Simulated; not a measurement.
System: trichloro(trichlorogermylmethyl)silane, CH2Cl6GeSi, net charge 0, singlet state. 
Geometry from a B3LYP-D3(BJ)/def2-TZVP optimisation:
```xyz
11

Cl     1.5200    -1.4566     2.0625
Si     1.7745    -0.3644     0.3593
Cl     3.5569    -0.8884    -0.4974
Cl     1.8225     1.6214     0.8216
C      0.4090    -0.7272    -0.8439
Ge    -1.3282     0.0960    -0.5148
Cl    -2.8504    -1.0377    -1.5287
Cl    -1.3674     2.0965    -1.2929
Cl    -1.8436     0.1700     1.5659
H      0.7092    -0.3900    -1.8380
H      0.2491    -1.8061    -0.8846
```

Basis-set convergence of Hartree-Fock and MP2 correlation energies (hartree) with the program. Valence correlation only, unless marked. No spin-orbit coupling. Frozen are the shells of the preceding noble gas and the d and f shells that filled before the atom's block. Non-relativistic.

```tsv
basis	functions	E(HF)	E(corr, MP2)
def2-SVPD	260	-5159.44396	-1.20425
def2-TZVPPD	479	___	___
```

Task: Fill in the missing entries.

Result: 
- def2-TZVPPD, E(HF): -5160.76925
- def2-TZVPPD, E(corr, MP2): -1.53352
